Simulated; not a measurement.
Reaction (formal exchange of groups at a B–N bond): `NB[SiH2]O` + `[ZnH2]` → `O[SiH2][BH][ZnH]` + NH₃

Program: an electronic-structure code. Geometries: PBE0-D4/def2-TZVP. ΔE: electronic, gas phase. CCSD(T)/CBS adds triple-zeta CCSD(T) − MP2 to the extrapolated MP2 energy (def2 sets, frozen cores). This one scheme is used for every species. DFT in def2-TZVPP. Scalar relativity is left out up to krypton. One conformer a species, not always the lowest.

| level | ΔE (kJ/mol) |
| --- | --- |
| ωB97M-V | 154.8 |
| B2PLYP | 155.8 |
| r2SCAN | 154.0 |
| SCS-MP2/def2-TZVPP | 153.6 |
| HF/def2-QZVPP | 153.0 |
| SCS-MP2/def2-QZVPP | 151.1 |
| HF/CBS(def2) | 153.0 |
| CCSD/CBS(def2) | 144.3 |

Question: What does CCSD(T)/CBS give? (Estimate.)

Answer: The calculation gave: +145.3 kJ/mol. The listed levels differ from it by 9.5, 10.5, 8.7, 8.3, 7.7, 5.8, 7.7, -1.0 kJ/mol.

Largest T1 diagnostic among the species: 0.016.

Wall times of runs on species here: CCSD(T)/def2-TZVPP single point (2 runs), 1.6 to 64 s each. They ran on 2 threads of AMD EPYC 7R13 or AMD EPYC 9R14. Shared hosts; development build.
